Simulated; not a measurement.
**Nudged elastic band run: BrCl₂H₃Si**

The input (input.yaml):

```yaml
crystal:
  periodic: [false, false, false]
  atoms:
    - { symbol: Si, position_ang: [-0.328098, -0.686928, 0.284673] }
    - { symbol: H, position_ang: [-0.474225, 0.704962, 0.84568] }
    - { symbol: Cl, position_ang: [-1.083271, -0.68998, -1.61434] }
    - { symbol: Cl, position_ang: [-1.424678, -1.936377, 1.480489] }
    - { symbol: H, position_ang: [1.099009, -1.131146, 0.272212] }
    - { symbol: H, position_ang: [0.564444, 1.809832, -0.15944] }
    - { symbol: Br, position_ang: [1.646819, 1.929735, -1.109273] }
basis:
  gaussian: { orbitals: def2-SVP }
hamiltonian:
  xc: lda
neb:
  order_check: false
  images: 5
  f_tol: 0.05
  max_iterations: 60
  spring: 50.0
  final_atoms:
    - { symbol: Si, position_ang: [0.45203916, -0.90409871, -0.23359165] }
    - { symbol: H, position_ang: [-1.06095316, 1.69192209, 0.81283882] }
    - { symbol: Cl, position_ang: [-0.95273847, -0.56216401, -1.67348847] }
    - { symbol: Cl, position_ang: [-0.44684487, -0.86396365, 1.60487409] }
    - { symbol: H, position_ang: [1.07163816, -2.24486487, -0.44356616] }
    - { symbol: H, position_ang: [-1.07097029, 2.24221339, 0.25542754] }
    - { symbol: Br, position_ang: [2.00782948, 0.64105376, -0.32249318] }
  initial_path:
    images:
      - { positions_ang: [[-0.328098, -0.686928, 0.284673], [-0.474225, 0.704962, 0.84568], [-1.083271, -0.68998, -1.61434], [-1.424678, -1.936377, 1.480489], [1.099009, -1.131146, 0.272212], [0.564444, 1.809832, -0.15944], [1.646819, 1.929735, -1.109273]] }
      - { positions_ang: [[-0.22510248, -0.67372148, 0.18387663], [-0.58364311, 0.80991098, 0.68018159], [-1.09299299, -0.68694605, -1.64201585], [-1.2005977, -1.68148228, 1.58289441], [1.08988343, -1.28440886, 0.10567944], [0.33093573, 1.77703072, -0.04685926], [1.68151712, 1.73971497, -0.86375597]] }
      - { positions_ang: [[-0.12210696, -0.66051495, 0.08308027], [-0.69306122, 0.91485995, 0.51468318], [-1.10271497, -0.6839121, -1.66969171], [-0.97651739, -1.42658756, 1.68529983], [1.08075786, -1.43767172, -0.06085311], [0.09742745, 1.74422944, 0.06572149], [1.71621524, 1.54969493, -0.61823894]] }
      - { positions_ang: [[-0.01911145, -0.64730843, -0.0177161], [-0.80247933, 1.01980893, 0.34918477], [-1.11243696, -0.68087815, -1.69736756], [-0.75243709, -1.17169284, 1.78770524], [1.07163228, -1.59093458, -0.22738567], [-0.13608082, 1.71142817, 0.17830223], [1.75091336, 1.3596749, -0.37272191]] }
      - { positions_ang: [[0.13793875, -0.73290519, -0.08967462], [-0.88863727, 1.24384665, 0.50373612], [-1.05920413, -0.64130677, -1.68940786], [-0.65057302, -1.06911645, 1.72676152], [1.07163424, -1.80891134, -0.29944583], [-0.44771064, 1.88835657, 0.20401067], [1.83655207, 1.12013452, -0.355979]] }
      - { positions_ang: [[0.29498896, -0.81850195, -0.16163313], [-0.97479522, 1.46788437, 0.65828747], [-1.0059713, -0.60173539, -1.68144816], [-0.54870894, -0.96654005, 1.66581781], [1.0716362, -2.02688811, -0.371506], [-0.75934047, 2.06528498, 0.2297191], [1.92219077, 0.88059414, -0.33923609]] }
      - { positions_ang: [[0.45203916, -0.90409871, -0.23359165], [-1.06095316, 1.69192209, 0.81283882], [-0.95273847, -0.56216401, -1.67348847], [-0.44684487, -0.86396365, 1.60487409], [1.07163816, -2.24486487, -0.44356616], [-1.07097029, 2.24221339, 0.25542754], [2.00782948, 0.64105376, -0.32249318]] }
```

Run as:

```bash
$ dft run input.yaml --threads 2 --pin off --max-ram 3072MiB --backend cpu --events-out ev --progress --plain --runs-dir out
```

Output, in part (warnings, iteration lines, the closing report on the highest movable image, with atoms numbered from 0):

```
NEB end point (image 0): max|allowed force component| = 7.119e-3 eV/Å (the criterion of neb.relax_end_points is 1.000e-2)
NEB end point (image 6): max|allowed force component| = 7.901e-3 eV/Å (the criterion of neb.relax_end_points is 1.000e-2)
NEB iter   1: max|band force component| = 2.811e0 eV/Å  barrier→ = 1.4421 eV  barrier← = 2.1057 eV  Δτ_max = 0.2000 Å  (172 SCF iters)
NEB iter   2: max|band force component| = 1.235e0 eV/Å  barrier→ = 0.9822 eV  barrier← = 1.6459 eV  Δτ_max = 0.1880 Å  (151 SCF iters)
NEB iter   3: max|band force component| = 9.129e-1 eV/Å  barrier→ = 0.7537 eV  barrier← = 1.4174 eV  CI = image 3  Δτ_max = 0.2000 Å  (142 SCF iters)
NEB iter   4: max|band force component| = 9.354e-1 eV/Å  barrier→ = 1.0277 eV  barrier← = 1.6913 eV  CI = image 3  Δτ_max = 0.0984 Å  (143 SCF iters)
NEB iter   5: max|band force component| = 3.407e-1 eV/Å  barrier→ = 1.0099 eV  barrier← = 1.6736 eV  CI = image 3  Δτ_max = 0.0664 Å  (132 SCF iters)
NEB iter   6: max|band force component| = 1.212e-1 eV/Å  barrier→ = 1.0116 eV  barrier← = 1.6753 eV  CI = image 3  Δτ_max = 0.0146 Å  (132 SCF iters)
NEB iter   7: max|band force component| = 1.059e-1 eV/Å  barrier→ = 1.0103 eV  barrier← = 1.6740 eV  CI = image 3  Δτ_max = 0.0358 Å  (134 SCF iters)
NEB iter   8: max|band force component| = 8.064e-2 eV/Å  barrier→ = 1.0089 eV  barrier← = 1.6726 eV  CI = image 3  Δτ_max = 0.0321 Å  (132 SCF iters)
NEB iter   9: max|band force component| = 5.477e-2 eV/Å  barrier→ = 1.0080 eV  barrier← = 1.6717 eV  CI = image 3  Δτ_max = 0.0712 Å  (134 SCF iters)
NEB iter  10: max|band force component| = 5.081e-2 eV/Å  barrier→ = 1.0069 eV  barrier← = 1.6706 eV  CI = image 3  Δτ_max = 0.0396 Å  (131 SCF iters)
NEB iter  11: max|band force component| = 6.791e-2 eV/Å  barrier→ = 1.0062 eV  barrier← = 1.6699 eV  CI = image 3  Δτ_max = 0.0197 Å  (134 SCF iters)
NEB iter  12: max|band force component| = 2.053e-2 eV/Å  barrier→ = 1.0058 eV  barrier← = 1.6695 eV  CI = image 3  Δτ_max = 0.0000 Å  (261 SCF iters)
Total energy: -102790.25253150 eV, -3777.4721067970 hartree
Atom 0 at    -0.023979    -0.469242     0.013091 Å, force    -0.008322    -0.001839    -0.015874 eV/Å
Atom 1 at    -0.668726     0.964529     0.613647 Å, force     0.013089     0.003262     0.010905 eV/Å
Atom 2 at    -1.121394    -0.640311    -1.692633 Å, force    -0.001574    -0.002252     0.005487 eV/Å
Atom 3 at    -1.083044    -1.285321     1.606723 Å, force    -0.004105     0.000445    -0.003085 eV/Å
Atom 4 at     1.181625    -1.343281     0.037780 Å, force     0.003344     0.008045     0.007436 eV/Å
Atom 5 at     0.097323     1.380835     0.167226 Å, force    -0.006372    -0.011831    -0.005874 eV/Å
Atom 6 at     1.618195     1.392889    -0.745832 Å, force     0.003940     0.004171     0.001004 eV/Å
Dipole moment:    -0.084925     0.005274     0.119208 e Å
```

The forces met the threshold. Another band between the same ends (5 images) ends at a top of the same energy, where a vibrational analysis finds 1 clearly imaginary mode. The orbitals stay closed-shell, which can raise the energy where a bond breaks towards radicals; this wasn't checked here.

Final band (atoms are numbered from 1 in the order of the input):

| image | path coordinate (Å) | energy (kJ/mol) | Si1–H2 (Å) | H6–Br7 (Å) | Si1–Br7 (Å) |
| --- | --- | --- | --- | --- | --- |
| 0 | 0.00 | 0.0 | 1.51 | 1.45 | 3.56 |
| 1 | 0.53 | 4.6 | 1.51 | 1.46 | 3.38 |
| 2 | 1.06 | 44.4 | 1.54 | 1.52 | 2.97 |
| 3 | 1.59 | 97.0 | 1.68 | 1.77 | 2.60 |
| 4 | 2.45 | 7.8 | 2.25 | 2.23 | 2.28 |
| 5 | 3.30 | -54.0 | 2.87 | 2.63 | 2.21 |
| 6 | 4.15 | -64.0 | 3.18 | 3.52 | 2.19 |

Time of the run: 49 s on 2 threads of Intel(R) Xeon(R) Platinum 8488C (Sapphire Rapids), on a shared host, peak memory 0.17 GiB.
